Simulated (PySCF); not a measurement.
# Property card for C2H10B2S2 ((H2B-mu-SMe)2)

Species: (H2B-mu-SMe)2, C2H10B2S2.
Structure used (PBE0-D3(BJ)/def2-SVP), in Å, numbered top down from 1:
```xyz
16
C2H10B2S2 angstrom
B     -0.7467    0.2677    1.4712
H     -1.6942    0.1553    2.2161
H      0.2224    0.8660    1.8882
S     -0.2879   -1.5195    0.8137
C      1.4774   -1.4296    0.4263
B     -1.1861   -0.8561   -0.7958
H     -2.2850   -1.3617   -0.8420
H     -0.4874   -0.9519   -1.7825
S     -1.4052    1.0035   -0.2206
C      0.0102    1.8771   -0.9334
H      1.7252   -2.2688   -0.2371
H      1.7342   -0.4834   -0.0627
H      2.0385   -1.5245    1.3654
H     -0.2004    2.0568   -1.9960
H      0.1164    2.8377   -0.4119
H      0.9344    1.2975   -0.8326
```

PBE0-D3(BJ)/def2-SVP geometry optimisation, gas phase (PySCF):

```
Rotational constants A, B, C : 3.663, 1.626, 1.485 GHz
```

**PBE0/def2-SVPD ground state, ΔSCF and vertical TDDFT (core frozen in the response) (PySCF)**

```
Dipole moment                                                     : 3.30 D
HOMO energy                                                       : -7.61 eV
LUMO energy                                                       : 0.24 eV
HOMO–LUMO gap                                                     : 7.85 eV
Lowest singlet excitation                                         : 6.53 eV (190 nm, f = 0.000)
Lowest triplet excitation (Tamm–Dancoff)                          : 5.98 eV
Static isotropic polarisability                                   : 95.6 au
Vertical ionisation energy                                        : 9.46 eV
Electronic spatial extent ⟨r²⟩ about the centre of nuclear charge : 941 bohr²
```

KT2/pcSseg-1 ground state and GIAO shieldings, non-relativistic (PySCF):

```
13C chemical shifts (computed TMS as zero) by class         : 28.2 (C5/C10) ppm
1H chemical shifts (computed TMS as zero) by class          : 3.76 (H2/H3/H7/H8), 2.25 (H11/H12/H13/H14/H15/H16) ppm
Isotropic shieldings of nuclei other than C and H, by class : 112 (B1/B6), 625 (S4/S9) ppm
```

Monoisotopic mass (most abundant isotopes): 120.0410 u.

The vertical singlet–triplet gap S1 − T1 is 0.55 eV (TDDFT singlet less Tamm–Dancoff triplet). The rotational constants make it an asymmetric top with κ = (2B − A − C)/(A − C) = -0.87, nearer the prolate limit (−1). The polarisability is 14.17 Å³ as a volume (1 au = 0.148185 Å³), or 1.49 au for each of the 64 electrons. The largest Löwdin shares of the HOMO are 0.36 on S9, 0.35 on S4, 0.06 on B6 and 0.06 on B1. No computed singlet falls in the visible range (750 to 380 nm, 1.65 to 3.26 eV); S1 lies 3.27 eV above its blue end. The principal polarisabilities are 90.1, 92.4 and 104.4 au; their mean is the isotropic value. The 10 singlets span 6.53 to 7.44 eV, and their oscillator strengths add up to 0.09. The dipole equals about 11.0 × 10⁻³⁰ C·m (1 D = 3.33564 × 10⁻³⁰ C·m).

 NMR classes are plain means over equivalent atoms (diastereotopic ones count apart unless rotation or inversion swaps them), as if these changed places fast; in this geometry the members of some classes differ.

One conformer stands for the species.

Wall-clock times with 16 atoms in the input: KT2/pcSseg-1 NMR shielding, 21 s; TDDFT PBE0/def2-SVPD, 1.7 min; PBE0-D3(BJ)/def2-SVP geometry optimisation, 2.1 min. They ran on one thread of Arm Neoverse V2. The times give a sense of scale, and aren't a controlled comparison. The hosts were shared with other jobs.
